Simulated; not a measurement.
Task: Method: scalar-relativistic Kohn-Sham, BLYP, spin-polarised, spherical densities, finite nucleus; open shells are filled with parallel spins first (spin-orbit coupling, left out, can overturn this in heavy ions); Fermi nuclear charge, rms radius of each element as measured or else 0.836 A^(1/3) + 0.57 fm; computed with a radial shooting solver on a logarithmic mesh with Libxc functionals. Each species is in its NIST ground configuration. Rank Md4+, Es4+, Bk4+, Cm4+, Fm4+, U4+, Lr4+, No4+, Th4+, Np4+, Cf4+, Pu4+, Ac4+, Am4+, Pa4+ by Delta-SCF ionisation energy (eV), largest first.

Result: Lr4+ 63.762, No4+ 62.098, Th4+ 60.589, Md4+ 60.379, Fm4+ 58.603, Ac4+ 57.455, Bk4+ 57.436, Es4+ 56.765, Cm4+ 55.628, Cf4+ 54.860, Am4+ 53.752, Pu4+ 51.800, Np4+ 49.760, U4+ 47.623, Pa4+ 45.367.

Cost: 30 timed runs behind this took 0.32 to 0.38 s of wall time each (median 0.36 s), on one thread (processor not recorded).
